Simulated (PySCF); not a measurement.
Lowest triplet excitation (TDA) (eV) of eight compounds of closed-shell metals: TDDFT-PBE beside TDDFT-PBE0, computed with PySCF for isolated molecules in the bases named; differences from unrounded values. The eight are the first of their class met in an unordered collection, after screening for sound electronic states; none was chosen by its value. Each molecule has one DFT geometry for both levels.

```tsv
molecule	basis	TDDFT-PBE0	TDDFT-PBE	difference
Al(Cl)2(Me)(NH3) (CH6AlCl2N), SMILES N.[CH3][Al]([Cl])[Cl] (of its parts, which are bonded in the computed structure), neutral, multiplicity 1	def2-SVPD	6.25	5.29	-0.96
Ga(OH)(OMe)(NH2) (CH6GaNO2), SMILES C[O][Ga]([NH2])[OH]	def2-SVPD	5.09	4.34	-0.75
Zn(SH)(SMe) (CH₄S₂Zn), SMILES C[S][Zn][SH]	def2-SVPD	4.26	3.75	-0.50
C2H5AlCl2, SMILES C[CH2][Al]([Cl])[Cl]	def2-SVPD	5.64	5.15	-0.49
Ga(H)(F)(OMe) (CH4FGaO), SMILES C[O][GaH][F]	def2-SVPD	5.43	4.68	-0.75
Ga(Me)2(NH2) (C2H8GaN), SMILES [CH3][Ga]([NH2])[CH3]	def2-SVPD	5.12	4.65	-0.48
Al(H)2(OH)(OMe2) (C2H9AlO2), SMILES COC.[OH][AlH2] (of its parts, which are bonded in the computed structure), neutral, multiplicity 1	def2-SVPD	5.96	5.34	-0.62
Al(Cl)3(HOMe) (CH4AlCl3O), SMILES CO.[Cl][Al]([Cl])[Cl] (of its parts, which are bonded in the computed structure), neutral, multiplicity 1	def2-SVPD	6.73	5.63	-1.10
```

TDDFT-PBE lies below TDDFT-PBE0 in 8 and above it in 0 of the eight; the mean signed difference is -0.71 and the largest -1.10 eV.
